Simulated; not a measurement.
Results of a calculation; reference values are marked as such.
Question: The radium ion Ra3+ is in [Hg] 6p5. Code: a radial shooting solver on a logarithmic mesh with Libxc functionals. Model: scalar-relativistic Kohn-Sham, PBE, spin-polarised, spherical densities, finite nucleus; Fermi nuclear charge, rms radius of each element as measured or else 0.836 A^(1/3) + 0.57 fm. Open shells are filled with parallel spins first. One electron is removed from 6p, 5p, 5d, 6s in turn, with full relaxation. Which removal costs least, and what does each cost?

Answer: 6p 43.741 eV; 6s 63.975 eV; 5d 102.29 eV; 5p 193.93 eV. The 6p electron leaves first.

Run times: 5 timed runs behind this needed 0.38 to 0.51 s of wall time each (median 0.43 s), on one thread (processor not recorded).
